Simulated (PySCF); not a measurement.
Structure problem from calculated spectra and properties.

Formula: CH14FPSi5.

| Property | Result |
| --- | --- |
| NMR, other nuclei | isotropic shieldings of nuclei other than C and H, by class: 369 (1 F), 308 (1 Si), 428 (1 Si), 433 (2 Si), 465 (1 Si), 659 (1 P) ppm [GIAO PBE0/pcSseg-1] |
| 1H NMR | chemical shifts (computed TMS as zero) by class: 5.61 (1 H), 4.27 (1 H), 4.09 (6 H), 4.05 (1 H), 3.51 (3 H), 0.33 (1 H), 0.08 (1 H) ppm [GIAO PBE0/pcSseg-1] |
| Dipole | 1.87 D [PBE0/pcSseg-1] |
| Rotational structure | rotational constants A, B, C: 1.324, 0.332, 0.279 GHz [GFN2-xTB] |
| 13C NMR | chemical shifts (computed TMS as zero) by class: -0.1 (1 C) ppm [GIAO PBE0/pcSseg-1] |

Gas-phase values; electronic properties from PySCF, density fitting. Levels stand in brackets. One conformer (not necessarily the lowest) at the GFN2-xTB geometry, without solvent, vibrations or thermal averaging. NMR classes are plain means over equivalent atoms (diastereotopic ones count apart unless rotation or inversion swaps them), as if these changed places fast.

Q: Give a SMILES that accounts for the data.

A: Numbering: `[F:1][Si@H:2]([CH2:3][SiH2:4][SiH3:5])[P:6]([SiH3:7])[SiH3:8]`. The one carbon: sp3 carbon bound to silicon [C3] (-0.1 ppm). Hydrogen classes from least to most shielded: 1 H on a fluorine-bound silicon, Si2 (5.61 ppm), 1 H on an SiH2 silicon, Si4 (4.27 ppm), 6 H on 2 SiH3 silicons, Si7/Si8 (4.09 ppm), 1 H on an SiH2 silicon, Si4 (4.05 ppm), 3 H on an SiH3 silicon, Si5 (3.51 ppm), 1 H on an sp3 carbon bound to silicon, C3 (0.33 ppm), 1 H on an sp3 carbon bound to silicon, C3 (0.08 ppm). The other shieldings belong to: 369 ppm, silicon-bound fluorine [F1]; 308 ppm, fluorine-bound silicon [Si2]; 428 ppm, SiH2 silicon [Si4]; 433 ppm, SiH3 silicon [Si7/Si8]; 465 ppm, SiH3 silicon [Si5]; 659 ppm, three-coordinate phosphorus [P6]. The optimised geometry has point group C1 and is an asymmetric top. Structure: `[SiH3][SiH2]C[Si@@H](F)P([SiH3])[SiH3]`. Computed isomers that give other values at the same levels: `F[Si@H]([SiH2]C[SiH3])P([SiH3])[SiH3]` (13C chemical shifts (computed TMS as zero) by class: -16.7 (1 C) ppm). The assignments are read from this structure; whether some other isomer fits the data as well wasn't checked. The mirror image fits equally.

The values belong to the conformer `[F:1][Si@H:2]([CH2:3][SiH2:4][SiH3:5])[P:6]([SiH3:7])[SiH3:8]`: F1–Si2–C3–Si4 61°, Si2–C3–Si4–Si5 -64°, F1–Si2–P6–Si7 -63°.

Of two timed runs behind this (PBE0/pcSseg-1 NMR shielding; inputs of 22 atoms), the shorter needed 2 min of wall time and the longer 2.4 min, on one thread of Arm Neoverse N1. The hosts were shared with other jobs, which can slow a run.
